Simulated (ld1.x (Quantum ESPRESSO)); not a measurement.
## u(r) = r·R(r): atom against pseudo-atom (Np)

Columns: radius, all-electron u(r) and pseudo u(r) of the 5f shell (level -4.25 eV) of neptunium in the configuration [Xe] 4f14 5d10 5f4 6s2 6p6 6d1 7s2 7p0; revPBE, scalar-relativistic, TM semilocal scheme, ld1.x (Quantum ESPRESSO) 7.5.

```tsv
r (bohr)	all-electron	pseudo
0.135	0.2833	-0.0026
0.270	0.4169	-0.0373
0.405	0.0735	-0.1545
0.540	-0.3428	-0.3667
0.675	-0.6494	-0.6190
0.810	-0.8222	-0.8257
0.945	-0.8916	-0.9327
1.080	-0.8946	-0.9427
1.215	-0.8596	-0.8926
1.350	-0.8049	-0.8196
1.485	-0.7414	-0.7452
1.620	-0.6755	-0.6759
1.755	-0.6112	-0.6112
1.890	-0.5503	-0.5503
2.025	-0.4940	-0.4940
2.160	-0.4428	-0.4428
2.295	-0.3965	-0.3965
2.430	-0.3551	-0.3551
2.565	-0.3182	-0.3182
2.700	-0.2854	-0.2854
2.835	-0.2563	-0.2563
2.970	-0.2305	-0.2305
3.105	-0.2077	-0.2077
3.240	-0.1874	-0.1874
3.375	-0.1693	-0.1693
3.510	-0.1532	-0.1532
```

(1) How many radial nodes do the two functions have?

(2) At about which radius was the pseudo-wave matched?

(3) Is the pseudo-wave norm-conserving?

## Answers

(1) The all-electron 5f function has n − l − 1 = 1; the pseudo-wave has 0, since the states of the same l below it are removed with the core.

(2) 1.80 bohr. The columns agree to 0.0005 from 1.62 bohr on; several derivatives are matched, so the curves merge somewhat inside the radius.

(3) Yes: the TM semilocal scheme keeps the norm inside the radius equal to the all-electron one, which fixes the energy derivative of the logarithmic derivative at the level.

The run behind this took 3.7 s on one thread (processor not recorded).
